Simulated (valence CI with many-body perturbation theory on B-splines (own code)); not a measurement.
**Fl CI: E2 decay**

Level of theory: relativistic CI+MBPT: four valence electrons over a frozen Dirac-Fock core [Ne], radial functions for each j: 11 s, 11 p, 10 d, 8 f, 5 g, 2 h, with the one-electron correlation potential Σ1, the two-electron term Σ2, the three-electron term Σ3, Breit, model QED; selected CI, second order for the rest, scaled by the run's own slope (own B-spline code, finite nucleus).

The last digits are not significant, and no measured levels were compared; by estimate large intervals hold to a few tenths of a per cent, small ones and those within an open d or f shell to about a per cent. Among the levels kept, up to 1000 cm⁻¹ of a level comes from second order outside the variational space, and about a tenth of that is noise between levels of different J, which matters for small intervals. The start configuration was taken from a lighter ion of the sequence.

Lines 51 to 70 of 70 in falling wavelength, among levels below 11521 eV, chosen from the decays that carry over 1 % of a level's rate. Wavelengths and rates use the calculated energies. Electric multipoles are in the length gauge, E1 and E2 with the static RPA response of the core. Weak lines are less certain than strong ones. Lines between different terms over intervals too small for the method are left out, as are lines whose strength nearly cancels. The highest levels of a list are the least certain.

Levels are named by their leading jj configuration (3d3/2^4 stands for four electrons in 3d with j = 3/2), which in mixed levels can hold well under half, so a name can repeat and another be missing. Letters in brackets count levels of one name in rising energy.

```
λ vac (nm)                           Upper                   Lower  Type   A (s⁻¹)  Branch %
    0.2648           (3p1/2^2 3d5/2^2) J=2  (3s 3p1/2^2 3d5/2) J=2    E2  3.10e+11       3.9
    0.2648       (3p1/2^2 3d3/2 3d5/2) J=3  (3s 3p1/2^2 3d3/2) J=1    E2  7.70e+10       1.9
    0.2645      (3s 3p1/2 3d5/2^2) J=1 [a]  (3s^2 3p1/2 3d5/2) J=2    E2  2.68e+11       2.6
    0.2645       (3p1/2^2 3d3/2 3d5/2) J=2  (3s 3p1/2^2 3d3/2) J=2    E2  5.96e+10       1.4
    0.2644           (3p1/2^2 3d5/2^2) J=4  (3s 3p1/2^2 3d5/2) J=3    E2  2.53e+11       3.6
    0.2644          (3s 3p1/2 3d5/2^2) J=0  (3s^2 3p1/2 3d5/2) J=2    E2  2.16e+11       2.3
    0.2643  (3s 3p1/2 3d3/2 3d5/2) J=1 [b]  (3s^2 3p1/2 3d3/2) J=2    E2  1.72e+11       1.0
    0.2643       (3p1/2^2 3d3/2 3d5/2) J=4  (3s 3p1/2^2 3d3/2) J=2    E2  1.83e+11       4.4
    0.2640      (3s 3p1/2 3d3/2 3d5/2) J=0  (3s^2 3p1/2 3d3/2) J=2    E2  2.48e+11       3.4
    0.2639      (3s 3p1/2 3p3/2 3d5/2) J=0  (3s^2 3p1/2 3p3/2) J=2    E2  2.40e+11       2.1
    0.2637       (3p1/2^2 3d3/2 3d5/2) J=2  (3s 3p1/2^2 3d3/2) J=1    E2  1.34e+11       3.2
    0.2633           (3p1/2^2 3d5/2^2) J=2  (3s 3p1/2^2 3d5/2) J=3    E2  8.05e+10       1.0
    0.2630       (3p1/2^2 3d3/2 3d5/2) J=1  (3s 3p1/2^2 3d3/2) J=1    E2  1.79e+11       4.2
    0.2629      (3s 3p1/2 3d5/2^2) J=1 [b]  (3s^2 3p1/2 3d5/2) J=3    E2  1.78e+11       1.7
    0.2623           (3p1/2^2 3d5/2^2) J=0  (3s 3p1/2^2 3d5/2) J=2    E2  4.17e+11       4.2
    0.1970          (3s 3p1/2^2 4p1/2) J=0  (3s 3p1/2^2 3p3/2) J=2    E2  2.64e+12       1.3
    0.1963          (3s^2 3p1/2 4p1/2) J=0  (3s^2 3p1/2 3p3/2) J=2    E2  2.72e+12       1.4
    0.1626          (3s^2 3p1/2 4p3/2) J=2  (3s^2 3p1/2 3p3/2) J=2    E2  1.23e+12       1.0
    0.1133          (3s^2 3p1/2 4p3/2) J=2      (3s^2 3p1/2^2) J=0    E2  1.37e+12       1.1
    0.1085          (3s 3p1/2^2 4d3/2) J=2      (3s^2 3p1/2^2) J=0    E2  1.91e+13       4.5
```

The calculation behind this needed 1.9 min on one thread of Arm Neoverse V2. The host was shared with other jobs, which can slow a run.
